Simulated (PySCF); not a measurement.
C6H10NPS.
Atom-mapped SMILES: `[CH3:1][c:2]1[s:3][cH:4][p:5][c:6]1[N:7]([CH3:8])[CH3:9]` (hydrogens: H10, H11, H12 on C1; H13 on C4; H14, H15, H16 on C8; H17, H18, H19 on C9)

The same species was optimised twice, with GFN2-xTB and with PBE0-D3(BJ)/def2-SVP (PySCF), and the same property calculations (PySCF, gas phase) were run on both structures.

```json
{"coordinate": "C2–C6 (Å)", "GFN2-xTB": "1.367", "PBE0-D3(BJ)/def2-SVP": "1.383", "change": "+0.016"}
{"coordinate": "S3–C4 (Å)", "GFN2-xTB": "1.713", "PBE0-D3(BJ)/def2-SVP": "1.701", "change": "-0.012"}
{"coordinate": "C2–S3 (Å)", "GFN2-xTB": "1.728", "PBE0-D3(BJ)/def2-SVP": "1.717", "change": "-0.011"}
{"coordinate": "C4–P5 (Å)", "GFN2-xTB": "1.698", "PBE0-D3(BJ)/def2-SVP": "1.707", "change": "+0.009"}
{"coordinate": "P5–C6 (Å)", "GFN2-xTB": "1.797", "PBE0-D3(BJ)/def2-SVP": "1.800", "change": "+0.003"}
{"coordinate": "N7–C9 (Å)", "GFN2-xTB": "1.451", "PBE0-D3(BJ)/def2-SVP": "1.448", "change": "-0.003"}
{"coordinate": "N7–C8 (Å)", "GFN2-xTB": "1.445", "PBE0-D3(BJ)/def2-SVP": "1.443", "change": "-0.002"}
{"coordinate": "C6–N7 (Å)", "GFN2-xTB": "1.405", "PBE0-D3(BJ)/def2-SVP": "1.407", "change": "+0.002"}
{"coordinate": "C1–C2 (Å)", "GFN2-xTB": "1.492", "PBE0-D3(BJ)/def2-SVP": "1.493", "change": "+0.001"}
{"coordinate": "C6–N7–C8 (°)", "GFN2-xTB": "113.8", "PBE0-D3(BJ)/def2-SVP": "115.9", "change": "+2.1"}
{"coordinate": "C2–S3–C4 (°)", "GFN2-xTB": "95.4", "PBE0-D3(BJ)/def2-SVP": "97.0", "change": "+1.6"}
{"coordinate": "C1–C2–S3 (°)", "GFN2-xTB": "118.2", "PBE0-D3(BJ)/def2-SVP": "119.5", "change": "+1.3"}
{"coordinate": "S3–C4–P5 (°)", "GFN2-xTB": "118.8", "PBE0-D3(BJ)/def2-SVP": "117.9", "change": "-0.9"}
{"coordinate": "C6–N7–C9 (°)", "GFN2-xTB": "114.5", "PBE0-D3(BJ)/def2-SVP": "115.4", "change": "+0.9"}
{"coordinate": "C8–N7–C9 (°)", "GFN2-xTB": "111.8", "PBE0-D3(BJ)/def2-SVP": "112.7", "change": "+0.9"}
{"coordinate": "S3–C2–C6 (°)", "GFN2-xTB": "116.0", "PBE0-D3(BJ)/def2-SVP": "115.2", "change": "-0.8"}
{"coordinate": "C1–C2–C6 (°)", "GFN2-xTB": "125.7", "PBE0-D3(BJ)/def2-SVP": "125.3", "change": "-0.4"}
{"coordinate": "P5–C6–N7–C8 (°)", "GFN2-xTB": "23", "PBE0-D3(BJ)/def2-SVP": "27", "change": "+4"}
```

Rotational constants: A = 1793, B = 1068, C = 728.6 MHz (GFN2-xTB) against A = 1784, B = 1056, C = 724.2 MHz (PBE0-D3(BJ)/def2-SVP). Point groups within 0.08 Å: C1 and C1.

On the GFN2-xTB structure: HOMO (eV) -5.97 [PBE0/pcSseg-1]; LUMO (eV) -1.17 [PBE0/pcSseg-1]; dipole (D) 1.63 [PBE0/pcSseg-1]; GIAO shielding of C1 (ppm) 170.8 [PBE0/pcSseg-1]; GIAO shielding of C2 (ppm) 38.8 [PBE0/pcSseg-1]; GIAO shielding of S3 (ppm) 182.8 [PBE0/pcSseg-1]; GIAO shielding of C4 (ppm) 23.3 [PBE0/pcSseg-1]; GIAO shielding of P5 (ppm) 102.6 [PBE0/pcSseg-1]; GIAO shielding of C6 (ppm) 5.6 [PBE0/pcSseg-1]; GIAO shielding of N7 (ppm) 205.5 [PBE0/pcSseg-1]; GIAO shielding of C8/C9 (mean) (ppm) 137.9 [PBE0/pcSseg-1].

Q: What do these properties become on the PBE0-D3(BJ)/def2-SVP structure?

A: 
```json
{"property": "HOMO (eV)", "level": "PBE0/pcSseg-1", "on GFN2-xTB": "-5.97", "on PBE0-D3(BJ)/def2-SVP": "-5.93", "change": "+0.04"}
{"property": "LUMO (eV)", "level": "PBE0/pcSseg-1", "on GFN2-xTB": "-1.17", "on PBE0-D3(BJ)/def2-SVP": "-1.14", "change": "+0.03"}
{"property": "dipole (D)", "level": "PBE0/pcSseg-1", "on GFN2-xTB": "1.63", "on PBE0-D3(BJ)/def2-SVP": "1.68", "change": "+0.05"}
{"property": "energy, GFN2-xTB geometry as zero (kcal/mol)", "level": "PBE0/pcSseg-1", "on GFN2-xTB": "0.0", "on PBE0-D3(BJ)/def2-SVP": "-0.6", "change": "-0.6"}
{"property": "GIAO shielding of C1 (ppm)", "level": "PBE0/pcSseg-1", "on GFN2-xTB": "170.8", "on PBE0-D3(BJ)/def2-SVP": "169.2", "change": "-1.6"}
{"property": "GIAO shielding of C2 (ppm)", "level": "PBE0/pcSseg-1", "on GFN2-xTB": "38.8", "on PBE0-D3(BJ)/def2-SVP": "39.0", "change": "+0.2"}
{"property": "GIAO shielding of S3 (ppm)", "level": "PBE0/pcSseg-1", "on GFN2-xTB": "182.8", "on PBE0-D3(BJ)/def2-SVP": "185.4", "change": "+2.6"}
{"property": "GIAO shielding of C4 (ppm)", "level": "PBE0/pcSseg-1", "on GFN2-xTB": "23.3", "on PBE0-D3(BJ)/def2-SVP": "24.2", "change": "+0.9"}
{"property": "GIAO shielding of P5 (ppm)", "level": "PBE0/pcSseg-1", "on GFN2-xTB": "102.6", "on PBE0-D3(BJ)/def2-SVP": "97.3", "change": "-5.3"}
{"property": "GIAO shielding of C6 (ppm)", "level": "PBE0/pcSseg-1", "on GFN2-xTB": "5.6", "on PBE0-D3(BJ)/def2-SVP": "2.8", "change": "-2.8"}
{"property": "GIAO shielding of N7 (ppm)", "level": "PBE0/pcSseg-1", "on GFN2-xTB": "205.5", "on PBE0-D3(BJ)/def2-SVP": "206.2", "change": "+0.7"}
{"property": "GIAO shielding of C8/C9 (mean) (ppm)", "level": "PBE0/pcSseg-1", "on GFN2-xTB": "137.9", "on PBE0-D3(BJ)/def2-SVP": "138.0", "change": "+0.1"}
```

The heavy atoms differ by 0.026 Å rms after alignment. Among bonds between heavy atoms C2–C6 changes most (+0.016 Å). Changes are differences of the printed values. Neither structure is proved a minimum here.

The values belong to the conformer `[CH3:1][c:2]1[s:3][cH:4][p:5][c:6]1[N:7]([CH3:8])[CH3:9]`: P5–C6–N7–C8 27°.

Wall times with 19 atoms in the input: PBE0/pcSseg-1 NMR shielding (2 runs), 34 to 37 s each; PBE0-D3(BJ)/def2-SVP geometry optimisation, 94 s. They ran on one thread of Arm Neoverse V2 (where recorded). Each time covers all that its run computed. Some hosts were shared with other jobs, which can slow a run.
